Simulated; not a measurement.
Sb2+, 49 electrons, occupied as [Kr] 4d10 5s2 5p1.

Calculated with a radial shooting solver on a logarithmic mesh with Libxc functionals: scalar-relativistic Kohn-Sham, exchange-only PBE, spin-polarised, spherical densities, point nucleus; open shells are filled with parallel spins first (spin-orbit coupling, left out, can overturn this in heavy ions).

Energy parts (hartree):
part                    energy
total              -6477.92472
kinetic             6777.92273
electron-nucleus  -15639.54987
Hartree             2550.62749
exchange            -166.92508

Orbitals (lengths in bohr, moments of r in powers of bohr; <r^-3> diverges for s and p1/2; r(90%) holds 90 % of the orbital's charge):
orbital  occ.  eigenvalue (hartree)  r(90%)   <1/r>     <r^2>  <r^-3>
1s up       1             -1114.408  0.0511   54.32  0.001094       -
1s down     1             -1114.406  0.0511   54.32  0.001094       -
2s up       1             -170.1158   0.189   12.41   0.01773       -
2s down     1             -170.1155   0.189   12.41   0.01773       -
2p up       3             -152.7883   0.174   11.92   0.01401    5037
2p down     3             -152.7876   0.174   11.92   0.01401    5037
3s up       1             -33.85026   0.486   4.422    0.1249       -
3s down     1             -33.84940   0.486   4.422    0.1249       -
3p up       3             -28.20324   0.494   4.208    0.1254   942.8
3p down     3             -28.20226   0.494   4.208    0.1254   942.8
3d up       5             -19.58647   0.481   3.976    0.1106   129.8
3d down     5             -19.58558   0.481   3.976    0.1106   129.8
4s up       1              -6.09511    1.14   1.759    0.7072       -
4s down     1              -6.09295    1.14   1.759    0.7069       -
4p up       3              -4.36641    1.25   1.601    0.8295   174.8
4p down     3              -4.36391    1.25   1.602    0.8283   174.9
4d up       5              -1.85810    1.59   1.295     1.249   16.99
4d down     5              -1.85220    1.58   1.299     1.236   17.09
5s up       1              -1.06290    3.06  0.6133     4.993       -
5s down     1              -1.02510    3.06  0.6176     4.968       -
5p up       1              -0.72613    3.71  0.5042     7.236   17.20
5p down     0              -0.68611    3.75  0.5033     7.327   17.26

The highest occupied level is 5p up at -19.759 eV. Spin moment in Bohr magnetons: 1. The density falls to 0.001 e/bohr^3 at r = 3.91 bohr. For comparison, the ionisation energy in NIST's Atomic Spectra Database is 25.324 eV (measured). In exact Kohn-Sham theory the highest level is minus the ionisation energy, but local and semilocal functionals leave it too shallow, through self-interaction and a potential that decays too fast; potentials with the right tail come closer.

Cost: the calculation behind this took 0.22 s (wall time) on one thread (processor not recorded).
